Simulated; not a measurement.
Reactions of C2H3In, SMILES `C#[C][InH2]`.

Calculated with an electronic-structure code (gas phase, PBE0-D4/def2-TZVP geometries, no zero-point term in ΔE). CCSD(T)/CBS adds triple-zeta CCSD(T) − MP2 to the extrapolated MP2 energy (def2 sets, frozen cores). This one scheme is used for every species. DFT in def2-TZVPP. B3LYP here is the variant with VWN-RPA as its local correlation; programs differ in this. Elements past krypton have def2 core potentials. For In, Sb, Se outer-core shells are correlated without core-valence functions, which leaves a few kJ/mol of doubt a bond. Scalar relativity is left out up to krypton. One conformer a species, not always the lowest.

```json
{"reaction": "`C#[C][InH2]` + `COCOC=O` → `C[O][InH2]` + `C#CCOC=O`", "CCSD(T)/CBS(def2) (kJ/mol)": "?"}
{"reaction": "`C#[C][InH2]` + `CC[SiH2]PO` → `O[PH][InH2]` + `C#C[SiH2]CC`", "CCSD(T)/CBS(def2) (kJ/mol)": "?"}
{"reaction": "`C#[C][InH2]` + `CC(F)=[Se]` → `F[C](=[Se])[InH2]` + `C#CC`", "CCSD(T)/CBS(def2) (kJ/mol)": "30"}
{"reaction": "`C#[C][InH2]` + CH₃NH₂ → `C[NH][InH2]` + `C#C`", "CCSD(T)/CBS(def2) (kJ/mol)": "8"}
{"reaction": "`C#[C][InH2]` + `[SiH3][SeH]` → `C#C[Se][SiH3]` + `[InH3]`", "CCSD(T)/CBS(def2) (kJ/mol)": "77"}
{"reaction": "`C#[C][InH2]` + `N=C=O` → `O=C=[N][InH2]` + `C#C`", "CCSD(T)/CBS(def2) (kJ/mol)": "-52"}
{"reaction": "`C#[C][InH2]` + `[SiH3]N[SiH3]` → `[SiH3][N]([SiH3])[InH2]` + `C#C`", "CCSD(T)/CBS(def2) (kJ/mol)": "-18"}
{"reaction": "`C#[C][InH2]` + H–F → `[F][InH2]` + `C#C`", "CCSD(T)/CBS(def2) (kJ/mol)": "-43"}
{"reaction": "`C#[C][InH2]` + `[CH3][Sb]([NH2])[SiH3]` → `[NH2][Sb]([SiH3])[InH2]` + `C#CC`", "CCSD(T)/CBS(def2) (kJ/mol)": "?"}
{"reaction": "`C#[C][InH2]` + `[NH2][Zn][O][SiH3]` → `C#[C][InH][NH2]` + `[SiH3][O][ZnH]`", "CCSD(T)/CBS(def2) (kJ/mol)": "-18"}
```

**Question.** Fill in the missing values. (Estimate.)

**Answer.** The program gave: `C#[C][InH2]` + `COCOC=O` → `C[O][InH2]` + `C#CCOC=O`: -25.7 kJ/mol; `C#[C][InH2]` + `CC[SiH2]PO` → `O[PH][InH2]` + `C#C[SiH2]CC`: -30.3 kJ/mol; `C#[C][InH2]` + `[CH3][Sb]([NH2])[SiH3]` → `[NH2][Sb]([SiH3])[InH2]` + `C#CC`: -60.3 kJ/mol.

Largest T1 diagnostic: 0.018, for `F[C](=[Se])[InH2]`.

Wall times of runs on species here (2 to 14 atoms): PBE0-D4/def2-TZVPP single point (27 runs), 0.15 to 12 s each on 2 to 4 threads, plus one NVIDIA H100 GPU for one of the runs; PBE0-D4/def2-TZVP vibrational analysis (23 runs), 1.2 s to 3.5 min each on 2 to 4 threads, plus one NVIDIA H100 GPU for one of the runs. They ran on various AMD EPYC, Arm Neoverse and Intel Xeon processors (where recorded). Some hosts and some GPUs were shared with other jobs. The program was a development build.
